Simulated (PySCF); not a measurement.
The aim was a calculation of C₂H₅FZn (SMILES C[CH2][Zn][F]), singlet, at a GFN2-xTB geometry (such geometries of metal compounds can be far from the true shape) with PySCF with B3LYP/6-31G, IEF-PCM(water).

The PySCF input:
```python
from pyscf import gto, scf, dft, solvent

mol = gto.Mole()
mol.atom = '''
    Zn    0.352195   -0.068929    0.550990
    F     0.484897    1.629140    0.884374
    C    -0.496759   -1.212514   -0.872706
    C    -1.160853   -0.257813   -1.851473
    H    -1.231704   -1.884275   -0.440678
    H     0.249947   -1.815804   -1.379191
    H    -0.435879    0.413173   -2.310317
    H    -1.927476    0.344241   -1.365503
    H    -1.639148   -0.829756   -2.648295
'''
mol.basis = '6-31g'
mol.charge = 0
mol.spin = 0
mol.verbose = 4
mol.build()

mf = dft.RKS(mol)
mf.xc = 'b3lyp'
mf.PCM()
mf.kernel()
```

The log (banner, timings and long lists left out):

```
PySCF version 2.14.0

[INPUT] verbose = 4
[INPUT] num. atoms = 9
[INPUT] num. electrons = 56
[INPUT] charge = 0
[INPUT] spin (= nelec alpha-beta = 2S) = 0
[INPUT] symmetry False subgroup None
[INPUT] Mole.unit = angstrom
[INPUT] Symbol           X                Y                Z      unit          X                Y                Z       unit  Magmom
[INPUT]  1 Zn     0.352195000000  -0.068929000000   0.550990000000 AA    0.665552092441  -0.130256932040   1.041220197374 Bohr   0.0
[INPUT]  2 F      0.484897000000   1.629140000000   0.884374000000 AA    0.916322528623   3.078628418574   1.671224651686 Bohr   0.0
[INPUT]  3 C     -0.496759000000  -1.212514000000  -0.872706000000 AA   -0.938738459913  -2.291319382201  -1.649175327265 Bohr   0.0
[INPUT]  4 C     -1.160853000000  -0.257813000000  -1.851473000000 AA   -2.193694240880  -0.487195961352  -3.498776897027 Bohr   0.0
[INPUT]  5 H     -1.231704000000  -1.884275000000  -0.440678000000 AA   -2.327583226531  -3.560763693365  -0.832760729121 Bohr   0.0
[INPUT]  6 H      0.249947000000  -1.815804000000  -1.379191000000 AA    0.472331375657  -3.431372255890  -2.606293263465 Bohr   0.0
[INPUT]  7 H     -0.435879000000   0.413173000000  -2.310317000000 AA   -0.823691933449   0.780783812065  -4.365866390927 Bohr   0.0
[INPUT]  8 H     -1.927476000000   0.344241000000  -1.365503000000 AA   -3.642401751672   0.650521210846  -2.580426692272 Bohr   0.0
[INPUT]  9 H     -1.639148000000  -0.829756000000  -2.648295000000 AA   -3.097540797629  -1.568011590215  -5.004552247055 Bohr   0.0

nuclear repulsion = 248.745122518895
number of shells = 36
number of NR pGTOs = 176
number of NR cGTOs = 64
basis = 6-31g
ecp = {}

******** <class 'pyscf.dft.rks.RKS'> ********
method = RKS
initial guess = minao
damping factor = 0
level_shift factor = 0
DIIS = <class 'pyscf.scf.diis.CDIIS'>
diis_start_cycle = 1
diis_space = 8
diis_damp = 0
SCF conv_tol = 1e-09
SCF conv_tol_grad = None
SCF max_cycles = 50
direct_scf = True
direct_scf_tol = 1e-13
XC library pyscf.dft.libxc version 7.1.2
    S. Lehtola, C. Steigemann, M. J. T. Oliveira, and M. A. L. Marques,  SoftwareX 7, 1–5 (2018)
XC functionals = b3lyp
    P. J. Stephens, F. J. Devlin, C. F. Chabalowski, and M. J. Frisch,  J. Phys. Chem. 98, 11623 (1994)
radial grids:
    Treutler-Ahlrichs [JCP 102, 346 (1995); DOI:10.1063/1.469408] (M4) radial grids

becke partition: Becke, JCP 88, 2547 (1988); DOI:10.1063/1.454033
pruning grids: <function nwchem_prune>
grids dens level: 3
symmetrized grids: False
atomic radii adjust function: <function treutler_atomic_radii_adjust>
small_rho_cutoff = 0
Set gradient conv threshold to 3.16228e-05
Initial guess from minao.
tot grids = 112184
init E= -1957.82704979646
  HOMO = -0.298945891189102  LUMO = -0.101356812310538  gap/eV = 5.37667
cycle= 1 E= -1958.0218241768  delta_E= -0.195  |g|= 0.832  |ddm|= 2.46
  HOMO = -0.136328075952404  LUMO = -0.0347173292404679  gap/eV = 2.76497
cycle= 2 E= -1957.19658340299  delta_E= 0.825  |g|= 2.27  |ddm|= 2.01
  HOMO = -0.240845556433389  LUMO = -0.0597105008297998  gap/eV = 4.92894
cycle= 3 E= -1958.13823837316  delta_E= -0.942  |g|= 0.303  |ddm|= 1.45
  HOMO = -0.272322863583174  LUMO = -0.0649106483395525  gap/eV = 5.64397
cycle= 4 E= -1958.15902633597  delta_E= -0.0208  |g|= 0.15  |ddm|= 0.41
  HOMO = -0.264526464098827  LUMO = -0.0639743833337487  gap/eV = 5.45730
cycle= 5 E= -1958.16396545655  delta_E= -0.00494  |g|= 0.0267  |ddm|= 0.115
  HOMO = -0.263667518353136  LUMO = -0.0632546047738227  gap/eV = 5.45351
cycle= 6 E= -1958.16409778963  delta_E= -0.000132  |g|= 0.01  |ddm|= 0.0195
  HOMO = -0.263536279468612  LUMO = -0.0629859626744871  gap/eV = 5.45725
cycle= 7 E= -1958.16411671064  delta_E= -1.89e-05  |g|= 0.00171  |ddm|= 0.00823
  HOMO = -0.263404267944453  LUMO = -0.0629436023180423  gap/eV = 5.45481
cycle= 8 E= -1958.16411732936  delta_E= -6.19e-07  |g|= 0.000597  |ddm|= 0.00174
  HOMO = -0.263470904525136  LUMO = -0.0629852816120375  gap/eV = 5.45549
cycle= 9 E= -1958.16411739088  delta_E= -6.15e-08  |g|= 7.36e-05  |ddm|= 0.000582
  HOMO = -0.263471061334784  LUMO = -0.0629814574099474  gap/eV = 5.45560
cycle= 10 E= -1958.16411739219  delta_E= -1.31e-09  |g|= 1.21e-05  |ddm|= 0.000113
  HOMO = -0.26347003298348  LUMO = -0.0629806852594914  gap/eV = 5.45559
cycle= 11 E= -1958.16411739224  delta_E= -4.82e-11  |g|= 2.27e-06  |ddm|= 2.31e-05
  HOMO = -0.263470410401853  LUMO = -0.0629811242212925  gap/eV = 5.45559
Extra cycle  E= -1958.16411739224  delta_E= -5e-12  |g|= 3.47e-06  |ddm|= 5.82e-06
converged SCF energy = -1958.16411739224
```

Question: What went wrong, and how is it mended?

Answer: mf.PCM() returns a new object, which wasn't kept. The run ends without an error, but with the wrong result: -1958.16412 Eh against -1958.18964 Eh for the correct input (16.02 kcal/mol). Mend: mf = mf.PCM().
```diff
 mf.xc = 'b3lyp'
-mf.PCM()
+mf = mf.PCM()
+mf.with_solvent.method = 'IEF-PCM'
+mf.with_solvent.eps = 78.3553
 mf.kernel()
```
